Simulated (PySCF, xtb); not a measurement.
GeFCl2Br, SMILES [F][Ge]([Cl])([Br])[Cl].

xtb with GFN2-xTB at its own geometry gives an orbital gap of 4.53 eV and a dipole moment of 4.16 D.

The structure is a stationary point at B3LYP-D3(BJ)/def2-SVP.

Problem. What does PBE/def2-TZVP (PySCF) give? (An estimate is asked for; the answer gives what the named calculation found.)

Solution. gap 4.47 eV (levels -7.98 and -3.51 eV), dipole 1.00 D.
